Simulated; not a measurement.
Reaction (SMILES): C[SiH2]B(O)O [methylsilylboronic acid] -> C[SiH2]B([O])O + H atom (the H-O bond breaks)

Wanted: bond dissociation energy (electronic), in kcal/mol. Set-up: dispersion terms only where a functional's name holds one; UHF or UKS for open shells; non-relativistic; no spin-orbit coupling. First-principles rows: single points at B3LYP-D3(BJ) geometries.

```csv
species,coefficient,"E at HF/STO-3G, Eh","E at PBE/def2-TZVPD, Eh"
C[SiH2]B(O)O,-1,-499.25635,-506.90388
C[SiH2]B([O])O,+1,-498.62659,-506.24878
H atom,+1,-0.46658,-0.49962
```

 1 Eh = 627.5095 kcal/mol.

Task: Compute it at each level from the table.

Result: 
- HF/STO-3G: the sum of coefficient times E is 0.16318 Eh, or 102.40 kcal/mol. Result: 102.4 kcal/mol.
- PBE/def2-TZVPD: the sum of coefficient times E is 0.15548 Eh, or 97.57 kcal/mol. Result: 97.6 kcal/mol.
